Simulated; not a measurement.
Consider the ligand exchange at the Si–C bond: `CC#C[SiH3]` + `O[SiH](O)[SiH3]` → `O[SiH]([SiH3])O[SiH3]` + `C#CC`.

Computed with an electronic-structure code on PBE0-D4/def2-TZVP structures; ΔE is electronic, products minus reactants. CBS: MP2 limit from def2 TZ/QZ plus the TZ coupled-cluster correction, frozen cores. This one scheme is used for every species. DFT in def2-TZVPP. B3LYP here is the variant with VWN-RPA as its local correlation; programs differ in this. One conformer a species, not always the lowest.

```tsv
species	B3LYP-D4 energy (Eh)
`CC#C[SiH3]`	-407.45811
`O[SiH](O)[SiH3]`	-733.28166
`O[SiH]([SiH3])O[SiH3]`	-1024.05225
`C#CC`	-116.71151
```

(1) Work out ΔE.

Largest T1 diagnostic among the species: 0.013.

Answers

(1) ΔE = (-1024.05225) + (-116.71151) − (-407.45811) − (-733.28166) = -0.02399 Eh = -63.0 kJ/mol. CCSD(T)/CBS gives -62.1 kJ/mol.

Leaving LDA and LC-ωPBE aside and taking each functional with its dispersion term where it has one, the values, not all of them listed here, spread over 23.7 kJ/mol, from BHLYP-D4 to revPBE-D4. LDA lies −4.6 kJ/mol from PBE without D4. At CCSD(T), def2-SVP lies +6.0 kJ/mol from the extrapolated value and def2-TZVPP +1.6 kJ/mol. From PBE to PBE0 (25 % exact exchange), in def2-TZVPP and without D4, ΔE moves by −6.0 kJ/mol.

Wall-clock times of runs on species here (7 to 13 atoms): revPBE-D4/def2-TZVPP single point (4 runs), 0.6 to 7 s each on 2 to 4 threads; PBE0-D4/def2-TZVP vibrational analysis (4 runs), 21 s to 2.7 min each on 2 to 4 threads, plus one NVIDIA H100 GPU for 2 of the runs. They ran on AMD EPYC 7R13 or Arm Neoverse V1 (where recorded). Some hosts and some GPUs were shared, so the times are rough. The program was a development build.
